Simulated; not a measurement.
Values are calculated unless marked as measured or tabulated.
Tl I, 81 electrons, occupied as [Hg] 6p1.

Level of theory: scalar-relativistic Kohn-Sham, LDA (Slater exchange, Perdew-Wang correlation), spin-unpolarised, spherical densities, finite nucleus; Fermi nuclear charge, rms radius 5.4759 fm (a radial shooting solver on a logarithmic mesh with Libxc functionals).

Energy parts (eV):
part                       energy
total                  -550479.27
kinetic                 619449.98
electron-nucleus      -1372717.37
Hartree                 212783.55
exchange-correlation     -9995.44

Orbitals (lengths in bohr, moments of r in powers of bohr; <r^-3> diverges for s and p1/2; r(90%) holds 90 % of the orbital's charge):
orbital  occ.  eigenvalue (eV)  <r^-3>  r(90%)
1s          2        -85513.07       -  0.0299
2s          2        -15228.26       -   0.107
2p          6        -13108.54   28120   0.102
3s          2        -3634.588       -   0.261
3p          6        -3024.181    6490   0.268
3d         10        -2389.123   795.0   0.252
4s          2        -810.4022       -   0.562
4p          6        -610.1490    1587   0.606
4d         10        -374.9189   171.2   0.656
5s          2        -131.1980       -    1.25
4f         14        -114.4210   34.18   0.745
5p          6         -76.2696   288.3    1.46
5d         10         -15.6292   18.32    2.14
6s          2          -9.8206       -    3.67
6p          1          -2.5773   14.55    5.89
7s          0          -0.4469       -    13.5

The highest occupied level is 6p at -2.577 eV. The density falls to 0.001 e/bohr^3 at r = 4.58 bohr.

The calculation behind this took 0.13 s (wall time) on one thread (processor not recorded).
